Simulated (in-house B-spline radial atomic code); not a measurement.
Hs: [Rn] 5f14 6d6 7s2

All numbers are computed (Dirac-Hartree-Fock, average of configuration; Fermi nucleus of rms radius 5.96664 fm) with an all-electron radial atomic-structure program (B-spline basis), not measured.

Z_r = [3n² - l(l+1)]/(2<r>); Z_e = n√(-2ε); the last column is Slater's effective charge. Values are occupation-weighted means over j. An effective charge above Z reflects the relativistic contraction of the inner shells.

| shell | electrons | ε (eV) | <r> (bohr) | Z_r | Z_e | Slater |
| --- | --- | --- | --- | --- | --- | --- |
| 1s | 2 | -174480 | 0.01052 | 142.61 | 113.24 | 107.70 |
| 2s | 2 | -35050 | 0.04318 | 138.96 | 101.51 | 103.85 |
| 2p | 6 | -28115 | 0.04235 | 118.05 | 90.92 | 103.85 |
| 3s | 2 | -9392 | 0.1138 | 118.61 | 78.82 | 96.75 |
| 3p | 6 | -7480.5 | 0.1207 | 103.57 | 70.34 | 96.75 |
| 3d | 10 | -5794.5 | 0.1134 | 92.61 | 61.91 | 86.85 |
| 4s | 2 | -2674.9 | 0.2446 | 98.11 | 56.09 | 80.25 |
| 4p | 6 | -2037.4 | 0.2678 | 85.89 | 48.95 | 80.25 |
| 4d | 10 | -1411.4 | 0.2802 | 74.94 | 40.74 | 68.85 |
| 4f | 14 | -876.83 | 0.2679 | 67.20 | 32.11 | 57.45 |
| 5s | 2 | -683.76 | 0.4915 | 76.30 | 35.45 | 50.35 |
| 5p | 6 | -469.66 | 0.5563 | 65.61 | 29.38 | 50.35 |
| 5d | 10 | -247.15 | 0.6406 | 53.86 | 21.31 | 36.85 |
| 6s | 2 | -120.92 | 1.039 | 51.95 | 17.89 | 18.35 |
| 6p | 6 | -61.841 | 1.29 | 41.10 | 12.79 | 18.35 |
| 5f | 14 | -55.373 | 0.801 | 39.33 | 10.09 | 25.45 |
| 7s | 2 | -9.8456 | 2.881 | 25.52 | 5.95 | 3.75 |
| 6d | 6 | -9.407 | 2.056 | 24.80 | 4.99 | 6.25 |

The least bound orbital is 6d5/2 at -8.71 eV, while the most diffuse is 7s1/2 (<r> = 2.881 bohr against 2.124 bohr): energy order and size order differ.

Spin-orbit splittings of the orbital energies (j = l + 1/2 above j = l - 1/2 when positive): 2p 8838 eV, 3p 2135 eV, 3d 379.2 eV, 4p 605 eV, 4d 102 eV, 4f 29.17 eV, 5p 165.9 eV, 5d 24.62 eV, 6p 32.99 eV, 5f 4.734 eV, 6d 1.742 eV.

For the 1s electron the small component carries 18.8 % of the norm, the zero-frequency Breit interaction raises the level by 914.8 eV, self-energy by 702.7 eV, and vacuum polarisation lowers it by 229.6 eV.

The density falls to 0.001 bohr⁻³ at 4.653 bohr; Σ<r²> = 83.604 bohr² gives, by the non-relativistic formula and without the paramagnetism of open shells, a Langevin diamagnetic susceptibility of -66.21×10⁻⁶ cm³/mol.

Cost: a run of the calculation behind this needed 2 s (wall time) on one thread (processor not recorded).
